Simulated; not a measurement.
All-electron atom: Rb2+ in [Ar] 3d10 4s1 4p5 5p1 (not the ground configuration). All-electron calculation, scalar-relativistic Kohn-Sham, LDA (Slater exchange, VWN5 correlation), spin-polarised, spherical densities, point nucleus; open shells are filled with parallel spins first (spin-orbit coupling, left out, can overturn this in heavy ions). Program: a radial shooting solver on a logarithmic mesh with Libxc functionals.

Normalised radial functions P(r) = r R(r), r in bohr:

```
   r/bohr * 4s up, o 4p down, + 5p up (the largest magnitude, 0.948, reaches the edge; | marks zero, & curves that meet)
  0.00438                             &  *
 0.005842                             &  *
 0.007791                             &   *
  0.01048                             +o   *
  0.01397                             +o   *
  0.01863                             |&   *
  0.02505                             |+o  *
  0.03342                             |+  &
  0.04493                             | &  o
  0.05992                           * |  +   o
  0.07992                       *     |  +    o
   0.1075                    *        |  +    o
   0.1433                     *       | +  o
   0.1911                          *  &
    0.257                     o    +  |      *
   0.3428                 o      +    |             *
   0.4608                  o      +   |           *
   0.6146                           o &
   0.8198             *               |    +      o
    1.102  *                          |        +             o
     1.47   *                         |      +                 o
    1.976             *             + |                  o
    2.636                  +    *     |         o
    3.516            +              * |  o
    4.727               +             *o
    6.305                      +      &
    8.409                           + &
    11.31                             &
```

4s up: eigenvalue -58.588 eV, 3 radial nodes at r = 0.0515, 0.209, 0.617 bohr, <r> = 1.39 bohr, 90 % of the charge inside 2.02 bohr. 4p down: eigenvalue -39.140 eV, 2 radial nodes at r = 0.187, 0.637 bohr, <r> = 1.58 bohr, 90 % of the charge inside 2.35 bohr. 5p up: eigenvalue -12.616 eV, 3 radial nodes at r = 0.186, 0.621, 1.88 bohr, <r> = 3.99 bohr, 90 % of the charge inside 5.69 bohr.

Run time: the run behind this took 0.2 s of wall time on one thread (processor not recorded).
